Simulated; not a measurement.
Reaction (ligand exchange at the In–C bond): `C[CH](F)[InH2]` + `OBF` → `FB[O][InH2]` + `CCF`

Gas-phase electronic energies from the program, PBE0-D4/def2-TZVP geometries. CCSD(T)/CBS adds triple-zeta CCSD(T) − MP2 to the extrapolated MP2 energy (def2 sets, frozen cores). This one scheme is used for every species. Functionals use def2-TZVPP. HSE06 is defined as in plane-wave codes. Elements past krypton have def2 core potentials. For In outer-core shells are correlated without core-valence functions, which leaves a few kJ/mol of doubt a bond. Each species was taken in one conformer, which may not be the lowest.

`C[CH](F)[InH2]`:

Cartesian coordinates in Å:
```
C -0.674 -0.442 1.128
C 0.483 0.207 0.421
F 1.609 -0.643 0.516
In 0.283 0.479 -1.751
H -0.423 -0.663 2.171
H -0.976 -1.373 0.644
H -1.535 0.234 1.126
H 0.768 1.136 0.923
H -0.524 -0.771 -2.630
H 0.990 1.837 -2.549
```

`OBF`:

Z-matrix (Å, degrees):
```
B
O 1 1.344
F 1 1.332 2 120.3
H 1 1.192 2 120.1 3 -180.0
H 2 0.963 1 113.4 3 -0.0
```

`FB[O][InH2]`:

Cartesian coordinates in Å:
```
F -1.521 0.107 0.187
B -0.617 1.053 0.642
O 0.650 0.817 0.403
In 0.778 -0.977 -0.612
H -1.086 1.995 1.208
H 0.782 -0.723 -2.295
H 1.014 -2.271 0.468
```

`CCF`:

Cartesian coordinates in Å:
```
C -0.287 0.564 -0.439
C 0.259 -0.584 0.365
F 0.701 -0.133 1.599
H -0.634 0.204 -1.411
H 0.483 1.320 -0.606
H -1.128 1.031 0.076
H 1.111 -1.056 -0.134
H -0.505 -1.346 0.549
```

| level | ΔE (kcal/mol) |
| --- | --- |
| PBE0 | -24.7 |
| r2SCANh | -26.7 |
| HSE06 | -24.6 |
| MP2/def2-TZVPP | -26.7 |

(1) What does CCSD(T)/CBS give? (An estimate is asked.)

Largest T1 diagnostic among the species: 0.016.

Answers

(1) The calculation gave: -27.1 kcal/mol. The listed levels differ from it by 2.4, 0.4, 2.5, 0.4 kcal/mol.

In def2-TZVPP, CCSD(T) changes the Hartree–Fock value by +2.5 kcal/mol (the triples alone add +0.1 kcal/mol) and MP2 changes it by +2.1 kcal/mol. Leaving LDA and LC-ωPBE aside and taking each functional with its dispersion term where it has one, the values, not all of them listed here, spread over 4.1 kcal/mol, from B97M-V to revPBE-D4. LDA lies +0.8 kcal/mol from PBE without D4.

CCSD(T)/CBS has its own doubt, a few kJ/mol and more with outer-core shells, so smaller differences from it don't rank the levels.

Wall times of runs on species here (5 to 10 atoms): revPBE-D4/def2-TZVPP single point (4 runs), 1.3 to 3.7 s each; PBE-D4/def2-TZVPP single point (4 runs), 1.6 to 4.6 s each; LC-wPBE/def2-TZVPP single point (2 runs), 4.2 to 4.7 s each; B97M-V/def2-TZVPP single point (4 runs), 4.5 to 19 s each; CCSD(T)/def2-TZVPP single point (4 runs), 9.5 s to 12 min each; PBE0-D4/def2-TZVP vibrational analysis (4 runs), 30 s to 3.6 min each. They ran on 2 threads of Arm Neoverse N1 or Arm Neoverse V1 (where recorded). Some hosts were shared, so the times are rough. The program was a development build.
